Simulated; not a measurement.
Lr34+, 69 electrons, occupied as [Xe] 4f14 5d1.

Calculated with a radial shooting solver on a logarithmic mesh with Libxc functionals: Dirac Kohn-Sham, BLYP, spin-unpolarised, spherical densities, finite nucleus; open shells fill j = l - 1/2 first; Fermi nuclear charge, rms radius 5.95 fm (estimated from 0.836 A^(1/3) + 0.57 fm).

Energy parts (eV):
total: -1012414.94
kinetic: 1336941.54
electron-nucleus: -2626794.54
Hartree: 292440.05
exchange-correlation: -15002.00

Orbitals (lengths in bohr, moments of r in powers of bohr; <r^-3> diverges for s and p1/2; r(max) is where P^2 peaks):
orbital  occ.  eigenvalue (eV)  <r^-3>       <r^4>    r(max)  small-component weight
1s1/2       2        -154342.6       -   1.047e-07  0.006496                1.67e-01
2s1/2       2        -31021.14       -  0.00001331   0.04045                4.03e-02
2p1/2       2        -30125.52       -   7.265e-06   0.02771                4.06e-02
2p3/2       4        -23293.04   53730  0.00001718   0.03820                3.25e-02
3s1/2       2        -8882.688       -   0.0004713    0.1151                1.41e-02
3p1/2       2        -8460.402       -   0.0003886    0.1055                1.41e-02
3p3/2       4        -6835.829   14070   0.0007228    0.1260                1.17e-02
3d3/2       4        -6174.369    2534   0.0004428   0.09594                1.16e-02
3d5/2       6        -5869.393    1809   0.0005234    0.1012                1.10e-02
4s1/2       2        -3146.084       -    0.008851    0.2540                5.40e-03
4p1/2       2        -2946.435       -    0.008680    0.2487                5.32e-03
4p3/2       4        -2491.594    4035     0.01476    0.2865                4.40e-03
4d3/2       4        -2177.974   703.2     0.01423    0.2723                4.19e-03
4d5/2       6        -2097.708   487.1     0.01627    0.2825                3.99e-03
4f5/2       6        -1686.780   130.0     0.01367    0.2329                3.66e-03
4f7/2       8        -1663.567   119.8     0.01452    0.2372                3.58e-03
5s1/2       2        -1452.200       -      0.1115    0.5007                2.18e-03
5p1/2       2        -1363.457       -      0.1200    0.5062                2.10e-03
5p3/2       4        -1218.019    1336      0.1829    0.5688                1.82e-03
5d3/2       1        -1081.302   224.9      0.2129    0.5823                1.68e-03
5d5/2       0        -1055.754   157.3      0.2348    0.5987                1.62e-03

The highest occupied level is 5d3/2 at -1081.3 eV. The density falls to 0.001 e/bohr^3 at r = 1.33 bohr. Summed over all electrons, <r^2> = 6.384 bohr^2, which gives a Langevin (diamagnetic) susceptibility term of -5.06 x 10^-6 cm^3/mol. For comparison, the ionisation energy in NIST's Atomic Spectra Database is 1098 eV (theoretical). In exact Kohn-Sham theory the highest level is minus the ionisation energy, but local and semilocal functionals leave it too shallow, through self-interaction and a potential that decays too fast; potentials with the right tail come closer. The electron density at the nucleus is 1.575e+07 e/bohr^3.

Beside tabulated values, note that spin-unpolarised runs miss the spin-polarisation part of the exchange energy of open shells.

The run behind this took 0.15 s on one thread (processor not recorded).
